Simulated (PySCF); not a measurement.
## Vertical excitation energies

Species: C6H10F2.
Geometry (GFN2-xTB, Å), atoms numbered from 1 in this order:
```
atom  x, y, z in Å
C1     3.147   -0.462    0.713
C2     2.198    0.381    0.352
C3     1.007    0.003   -0.473
C4    -0.296    0.279    0.278
F5    -0.430    1.638    0.484
C6    -1.536   -0.193   -0.496
C7    -2.828    0.080    0.255
F8    -1.408   -1.552   -0.711
H9     3.988   -0.151    1.308
H10    3.126   -1.499    0.419
H11    2.232    1.418    0.657
H12    1.001    0.591   -1.396
H13    1.038   -1.057   -0.729
H14   -0.276   -0.185    1.273
H15   -1.550    0.274   -1.490
H16   -2.824   -0.448    1.206
H17   -2.920    1.147    0.438
H18   -3.678   -0.260   -0.332
```

Computed with PySCF, TDDFT PBE0/def2-SVPD, vertical, gas phase, core orbitals frozen in the response.

```tsv
state	E (eV)	λ (nm)	ν̃ (cm⁻¹)	f	main configurations (H = HOMO, L = LUMO)
S1	7.39	167.7	59640	0.373	H→L (77%)
S2	7.52	164.9	60660	0.091	H→L+1 (40%), H→L+3 (30%), H→L+2 (14%)
S3	7.86	157.8	63390	0.016	H→L+2 (72%), H→L+1 (14%)
S4	7.89	157.1	63670	0.014	H-1→L (68%), H-3→L (20%)
S5	8.04	154.3	64820	0.0044	H→L+3 (53%), H→L+1 (35%)
S6	8.13	152.5	65580	0.0058	H→L+4 (77%)
```

Triplets (Tamm–Dancoff): T1 4.46 eV, H→L (93%); T2 7.34 eV, H→L+1 (39%), H→L+3 (32%), H→L+2 (22%).

The lowest singlet lies at 7.39 eV (168 nm, vacuum ultraviolet) and is strong; its leading configuration is HOMO→LUMO (77%). The lowest level is also the most intense of those listed (f = 0.373). Löwdin shares by element: HOMO carbon 84% or more (atoms not listed hold the other 16%); LUMO carbon 72% or more, hydrogen 6% or more (atoms not listed hold the other 21%). The listed states span 0.74 eV, and the widest gap between neighbours is 0.34 eV (S2 to S3). Weighted by f, the mean energy of these states is 7.46 eV. The oscillator strengths of these states sum to 0.504; summed over the whole spectrum of an exact calculation they would give the number of electrons, 64 (Thomas–Reiche–Kuhn). Only the lowest 6 singlets were computed, as vertical energies without vibronic structure.

One conformer stands for the species.

Cost: the TDDFT PBE0/def2-SVPD run behind this (18 atoms in its input) took 47 s of wall time on one thread of Intel Xeon Platinum 8488C, with a peak memory of 0.94 GiB. The host was shared with other jobs, which can slow a run.
